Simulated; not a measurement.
The numbers below are computed, except where a source is named.
Ac I, configuration [Rn] 7s2 7d1 (not the ground configuration). Code: a radial shooting solver on a logarithmic mesh with Libxc functionals. Model: Dirac Kohn-Sham, BLYP, spin-unpolarised, spherical densities, point nucleus; open shells fill j = l - 1/2 first.

Unscreened Slater integrals over Kohn-Sham orbitals (eV). Large and small components are both included. Empty in this configuration: 7d5/2.

| integral | value |
|---|---|
| F0(7d3/2,7d3/2) | 2.1176 |
| F2(7d3/2,7d3/2) | 1.1358 |
| F0(7d3/2,7s1/2) | 2.6895 |
| G2(7d3/2,7s1/2) | 0.11594 |
| F0(7d3/2,6p3/2) | 2.8008 |
| F2(7d3/2,6p3/2) | 0.30523 |
| G1(7d3/2,6p3/2) | 0.18411 |
| G3(7d3/2,6p3/2) | 0.12294 |
| F0(7d3/2,6p1/2) | 2.8139 |
| G1(7d3/2,6p1/2) | 0.16445 |
| F0(7d3/2,7d5/2) | 2.0871 |
| F2(7d3/2,7d5/2) | 1.1210 |
| G2(7d3/2,7d5/2) | 1.1197 |
| G4(7d3/2,7d5/2) | 0.74674 |
| F0(7s1/2,7s1/2) | 6.1451 |
| F0(7s1/2,6p3/2) | 7.4415 |
| G1(7s1/2,6p3/2) | 0.90009 |
| F0(7s1/2,6p1/2) | 7.5613 |
| G1(7s1/2,6p1/2) | 0.57182 |
| F0(7s1/2,7d5/2) | 2.6153 |
| G2(7s1/2,7d5/2) | 0.096819 |
| F0(6p3/2,6p3/2) | 12.066 |
| F2(6p3/2,6p3/2) | 6.5918 |
| F0(6p3/2,6p1/2) | 12.746 |
| G2(6p3/2,6p1/2) | 6.6387 |
| F0(6p3/2,7d5/2) | 2.7225 |
| F2(6p3/2,7d5/2) | 0.28971 |
| G1(6p3/2,7d5/2) | 0.17960 |
| G3(6p3/2,7d5/2) | 0.11917 |
| F0(6p1/2,6p1/2) | 13.610 |
| F0(6p1/2,7d5/2) | 2.7346 |
| G3(6p1/2,7d5/2) | 0.10207 |
| F0(7d5/2,7d5/2) | 2.0585 |
| F2(7d5/2,7d5/2) | 1.1091 |
| F4(7d5/2,7d5/2) | 0.74058 |

Cost: the calculation behind this took 0.2 s of wall time on one thread of Arm Neoverse V2. The host was shared, so the time is rough.
